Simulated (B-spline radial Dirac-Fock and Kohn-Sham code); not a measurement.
## Lr³⁺: N6-O45O45 lines in intermediate coupling

System: Lr³⁺, [Rn] 5f14, inside a Watson sphere of charge -3 and radius 1.8 Å (a model of the Madelung potential; inside it an electron's potential energy is raised by 24.0 eV).

Method: relaxed Dirac-Fock hole states (ΔSCF) with Breit and QED corrections and a finite nucleus. Computed with a radial finite-basis atomic code. The two-hole levels come from diagonalising the Coulomb interaction among the jj configurations; intensities are independent-particle Coulomb rates. Kinetic energies are from the vacuum level. Correlation energy is missing from these numbers.

| kinetic energy (eV) | J | leading jj holes (weight) | leading LS term (weight) | intensity (%) |
| --- | --- | --- | --- | --- |
| 285.4 | 0 | O4O4 (0.98) | ¹S0 (0.52) | 1.9 |
| 291.9 | 2 | O4O4 (0.99) | ³F2 (0.59) | 21.0 |
| 306.5 | 4 | O4O5 (0.99) | ¹G4 (0.87) | 50.6 |
| 307.0 | 1 | O4O5 (1.00) | ³P1 (1.00) | 0.0 |
| 308.0 | 2 | O4O5 (0.99) | ³P2 (0.51) | 2.6 |
| 310.5 | 3 | O4O5 (1.00) | ³F3 (1.00) | 9.7 |
| 320.0 | 0 | O5O5 (0.98) | ³P0 (0.52) | 0.3 |
| 325.0 | 2 | O5O5 (1.00) | ¹D2 (0.49) | 8.3 |
| 327.3 | 4 | O5O5 (0.99) | ³F4 (0.87) | 5.6 |

The strongest line, by its leading LS label ¹G4, lies at 306.5 eV. The mean weight of the leading component is 0.99 in jj and 0.71 in LS coupling, so jj labels describe these levels better.
